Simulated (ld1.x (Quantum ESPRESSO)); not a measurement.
## oxygen TM: all-electron and pseudo phase curves

- Element: oxygen
- Generator: ld1.x (Quantum ESPRESSO) 7.5
- Type: norm-conserving Troullier–Martins (Kleinman–Bylander form)
- Functional: PBEsol
- Relativity: scalar-relativistic
- Frozen core: none
- Valence charge: 8
- Reference configuration: 1s2 2s2 2p2 (charge +2)
- Partial waves: 2p (bound): rc 1.85 bohr; 1s (bound): rc 0.30 bohr
- Local potential: the s channel
- Core correction: none

Occupied shells without a wave of their own: 2s. They enter only through the test configuration that unscreens the potential.

The phase is arctan(r·u′/u) with u = r·R(r), unwrapped; energies in Ry, scanned from -43 to 5 Ry. A pole is an energy at which the radial function vanishes at the test radius. The pseudo phase is shifted by a multiple of π to meet the all-electron one at the reference energy, and phase errors are pseudo minus all-electron; the curves can meet again beyond the range given. Levels narrower than the energy grid can be missing from the lists of poles.

Question: For each channel, where are the poles, and over which energies does the pseudopotential scatter like the atom?

Answer:

```
channel  radius (bohr)  reference energy (Ry)  poles, all-electron  poles, pseudo  unbroken range about the reference energy with phases within 0.05 rad  phase error 1 Ry above the reference energy (rad)
      s           1.99                 -40.85                -3.92          -3.85                                                             below -4.9                                             +0.000
      p           1.99                  -3.17                -2.82          -2.82                                                             below -1.0                                             +0.005
```

A Bessel basis up to 400 Ry misses an occupied level by 1.65 Ry, so cutoffs and ghosts were not judged. The potential misses its own reference levels by up to 0.8 eV.

Phases in the p channel:

```tsv
E (Ry)	all-electron	pseudo
-43.00	1.492	1.492
-40.60	1.490	1.490
-38.20	1.488	1.488
-35.80	1.485	1.485
-33.40	1.481	1.481
-31.00	1.478	1.478
-28.60	1.474	1.474
-26.20	1.469	1.469
-23.80	1.463	1.463
-21.40	1.457	1.457
-19.00	1.449	1.449
-16.60	1.440	1.439
-14.20	1.427	1.427
-11.80	1.410	1.410
-9.40	1.385	1.385
-7.00	1.341	1.341
-4.60	1.207	1.208
-2.20	-1.760	-1.756
0.20	-2.409	-2.251
2.60	-4.438	-4.239
5.00	-4.699	-4.605
```

Cost: the run behind this took 1.1 s (wall time) on one thread (processor not recorded).
